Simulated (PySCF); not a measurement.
Isomers of CH7BN2. Isolated molecules, 0 K electronic values unless said otherwise. One relaxed conformer stands for each flexible species; it need not be the lowest. Strings in code marks are SMILES.

These are B3LYP-D3(BJ)/def2-TZVP (PySCF) values and carry that method's errors. All candidates: neutral, multiplicity 1. B3LYP has the VWN-RPA correlation part, as in Gaussian. Excitations are Tamm–Dancoff values on a coarser integration grid. The basis has no diffuse functions, so Rydberg states are missing or too high.

```json
{
 "HOMO": "-6.22 eV",
 "S1 excitation (TDA)": "5.89 eV",
 "T1 excitation (TDA)": "5.66 eV"
}
```

Problem. Name which member has these values.
A) `NBCN`
B) `BC(N)N`
C) `CNBN` (C–N–B–N torsion 180°)
D) `BNCN`

Solution. C, `CNBN` (C–N–B–N torsion 180°). The others give `BC(N)N`: -6.68 eV, 4.04 eV, 3.81 eV; `NBCN`: -6.25 eV, 5.54 eV, 5.29 eV; `BNCN`: -7.06 eV, 6.18 eV, 5.54 eV
